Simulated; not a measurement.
Cost and result for the atomization energy of `N/C([SiH3])=C\O` (12 atoms, 11 bonds).

```xyz
12

N    -1.012    0.367    1.054
C    -0.110   -0.077    0.016
Si    1.464    0.800   -0.397
C    -0.514   -1.185   -0.627
O    -1.649   -1.819   -0.331
H    -1.359    1.302    0.876
H    -0.562    0.382    1.961
H     2.158    0.092   -1.506
H     2.367    0.862    0.788
H     1.199    2.210   -0.802
H     0.047   -1.647   -1.431
H    -2.030   -1.288    0.399
```

Charge 0, multiplicity 1. The geometry is a stationary point of PBE0-D4/def2-TZVP. It is one conformer, not always the lowest. Program: an electronic-structure code. All runs use 4 threads of an Arm Neoverse V1 on a shared host. Times are those of one run each, without the atoms' runs, and a repeat can differ threefold. Electronic energies, without spin–orbit coupling; frozen cores. CCSD(T)/CBS adds CCSD(T) − MP2 in def2-TZVPP to the MP2 limit, and its time is that of the two runs behind it. T1 = 0.013. B3LYP takes the VWN-RPA correlation (the form of Gaussian; ORCA's B3LYP/G).

CCSD(T)/CBS is a level of theory with its own doubt, some kJ/mol a heavy atom from the limit and from the frozen cores, so smaller differences don't rank the functionals.

```csv
level,functions,wall time,atomization (kJ/mol),difference from CCSD(T)/CBS,per bond
PBE-D4/def2-TZVPP (with forces),264,2.7 s,4504.4,106.9,9.7
PBE0-D4/def2-TZVPP,264,3.1 s,4405.1,7.6,0.7
r2SCAN-D4/def2-TZVPP (with forces),264,4.8 s,4400.0,2.5,0.2
B3LYP-D4/def2-TZVPP (with forces),264,4.8 s,4408.2,10.7,1.0
B2PLYP/def2-TZVPP,264,6 s,4351.0,-46.5,-4.2
ωB97X-V/def2-TZVPP,264,8 s,4415.1,17.6,1.6
ωB97M-V/def2-TZVPP (with forces),264,12 s,4415.1,17.6,1.6
MP2/def2-QZVPP,508,28 s,4409.4,11.9,1.1
CCSD(T)/def2-TZVPP,264,3.2 min,4270.1,-127.4,-11.6
CCSD(T)/CBS(def2),–,3.7 min,4397.5,0.0,0.0
```

From PBE to PBE0 (25 % exact exchange), in def2-TZVPP and without D4, the atomization energy moves by −95.6 kJ/mol: exact exchange takes away binding that semilocal exchange gives to molecules. The D4 term adds +38.1 kJ/mol with B3LYP and +20.0 kJ/mol with PBE0; it sums over pairs of atoms, weighted by their polarisabilities, and B3LYP, whose exchange is more repulsive, gets the larger term. In def2-TZVPP, CCSD(T) changes the Hartree–Fock value by +1192.6 kJ/mol (the triples alone add +73.2 kJ/mol) and MP2 changes it by +1256.3 kJ/mol; breaking electron pairs costs correlation energy, which Hartree–Fock lacks.
